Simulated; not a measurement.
Consider the formal exchange of groups at a Ta–F bond: `[O]=[Ta]([OH])([OH])[F]` + CH₄ → `[CH3][Ta](=[O])([OH])[OH]` + H–F.

Program: an electronic-structure code. Geometries: PBE0-D4/def2-TZVP. ΔE: electronic, gas phase. CCSD(T)/CBS adds triple-zeta CCSD(T) − MP2 to the extrapolated MP2 energy (def2 sets, frozen cores). This one scheme is used for every species. Functionals use def2-TZVPP. def2 core potentials past Kr. For Ta outer-core shells are correlated without core-valence functions, which leaves a few kJ/mol of doubt a bond. Each species was taken in one conformer, which may not be the lowest.

CCSD(T)/CBS gives +42.1 kcal/mol.

Another level gave +42.8 kcal/mol. Which?
A. BHLYP-D4/def2-TZVPP
B. CCSD(T)/def2-TZVPP
C. PBE0-D4/def2-TZVPP
D. BLYP/def2-TZVPP

B. CCSD(T)/def2-TZVPP 42.8, BHLYP-D4 46.1, BLYP 48.2, PBE0-D4 43.8 kcal/mol.

Largest T1 diagnostic among the species: 0.020.

Leaving LDA and LC-ωPBE aside and taking each functional with its dispersion term where it has one, the values, not all of them listed here, spread over 4.5 kcal/mol, from HSE06-D4 to B97M-V. LDA lies −1.9 kcal/mol from PBE without D4. In def2-TZVPP, CCSD(T) changes the Hartree–Fock value by −5.9 kcal/mol (the triples alone add −0.5 kcal/mol) and MP2 changes it by −6.1 kcal/mol.

CCSD(T)/CBS has its own doubt, a few kJ/mol and more with outer-core shells, so smaller differences from it don't rank the levels.

Wall times of runs on species here (2 to 10 atoms): BHLYP-D4/def2-TZVPP single point (4 runs), 0.2 to 10 s each; B97M-V/def2-TZVPP single point (4 runs), 0.45 to 16 s each; PBE0-D4/def2-TZVP relaxation (4 runs), 0.76 to 78 s each; CCSD(T)/def2-TZVPP single point (4 runs), 0.25 s to 6.1 min each. They ran on 2 to 4 threads of AMD EPYC or Arm Neoverse V1 (where recorded). Some hosts were shared with other jobs. The program was a development build.
